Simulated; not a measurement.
The numbers below are computed, except where a source is named.
Question: The mean radii <r> (bohr) of the occupied orbitals of an atom or ion are listed with their occupations. Level of theory: scalar-relativistic Kohn-Sham, r2SCAN, spin-polarised, spherical densities, finite nucleus; meta-GGA in the generalised Kohn-Sham scheme; Fermi nuclear charge, rms radius of each element as measured or else 0.836 A^(1/3) + 0.57 fm (a radial shooting solver on a logarithmic mesh with Libxc functionals).

| orbital | occ. | <r> |
|---|---|---|
| 1s up | 1 | 0.01504 |
| 1s down | 1 | 0.01504 |
| 2s up | 1 | 0.06324 |
| 2s down | 1 | 0.06324 |
| 2p up | 3 | 0.05800 |
| 2p down | 3 | 0.05800 |
| 3s up | 1 | 0.1630 |
| 3s down | 1 | 0.1630 |
| 3p up | 3 | 0.1659 |
| 3p down | 3 | 0.1659 |
| 3d up | 5 | 0.1506 |
| 3d down | 5 | 0.1506 |
| 4s up | 1 | 0.3565 |
| 4s down | 1 | 0.3565 |
| 4p up | 3 | 0.3813 |
| 4p down | 3 | 0.3813 |
| 4d up | 5 | 0.3986 |
| 4d down | 5 | 0.3986 |
| 4f up | 7 | 0.4073 |
| 4f down | 7 | 0.4072 |
| 5s up | 1 | 0.7710 |
| 5s down | 1 | 0.7712 |
| 5p up | 3 | 0.8715 |
| 5p down | 3 | 0.8716 |
| 5d up | 5 | 1.076 |
| 5d down | 5 | 1.074 |
| 6s up | 1 | 1.853 |
| 6s down | 1 | 1.848 |
| 6p up | 3 | 2.333 |
| 6p down | 2 | 2.345 |

Name the element and its charge. Open shells, if any, are filled with parallel spins first.

Answer: Z = 86, radon, charge +1: Rn+ in [Hg] 6p5. The 1s radius gives Z: for a bare nucleus <r> = (2 gamma + 1)/(2Z) with gamma = sqrt(1 - (Z/c)^2), 0.01487 bohr for Z = 86, and screening makes it slightly larger (0.01504 here). The occupations add up to 85, and the charge is Z minus that.

The calculation behind this took 0.26 s of wall time on one thread (processor not recorded).
